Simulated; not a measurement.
Gd0.5+, configuration [Xe] 4f7 5d1 6s1.5 (fractional occupations, a model configuration). All-electron calculation, Dirac Kohn-Sham, PBE, spin-unpolarised, spherical densities, finite nucleus; open shells are shared between the two j in proportion to 2j + 1; Fermi nuclear charge, rms radius 5.1569 fm. Program: a radial shooting solver on a logarithmic mesh with Libxc functionals.

Normalised radial functions P(r) = r R(r) (large component), r in bohr:

```
   r/bohr * 5p3/2, o 4f7/2, + 5d3/2 (the largest magnitude, 1.06, reaches the edge; | marks zero, & curves that meet)
 0.001453                             &
  0.00197                             &
 0.002669                             &
 0.003647                             &
 0.004943                             &
 0.006698                             &*
 0.009151                             &*
   0.0124                             &*
  0.01681                             & *
  0.02296                             &  *
  0.03112                             o+   *
  0.04252                             o+   *
  0.05762                             o +  *
  0.07809                             |o &
   0.1067                           * | o +
   0.1446                      *      |    &
    0.196                     *       |  +     o
   0.2677                           *+|               o
   0.3628                        +    |       *              o
   0.4917                      +      |           *              o
   0.6717                         +   |  *                       o
   0.9104                *            |   +                 o
    1.234      *                      |           +   o
    1.686        *                    |         o     +
    2.284                *            |    o          +
    3.096                        *    | o          +
     4.23                            *|o      +
    5.732                             &   +
    7.769                             &+
    10.61                             &
```

5p3/2: eigenvalue -28.989 eV, 3 radial nodes at r = 0.0967, 0.283, 0.712 bohr, <r> = 1.59 bohr, 90 % of the charge inside 2.33 bohr. 4f7/2: eigenvalue -11.362 eV, 0 radial nodes, <r> = 0.872 bohr, 90 % of the charge inside 1.50 bohr. 5d3/2: eigenvalue -5.516 eV, 2 radial nodes at r = 0.256, 0.783 bohr, <r> = 2.64 bohr, 90 % of the charge inside 4.25 bohr.

Cost: the run behind this took 0.15 s (wall time) on one thread (processor not recorded).
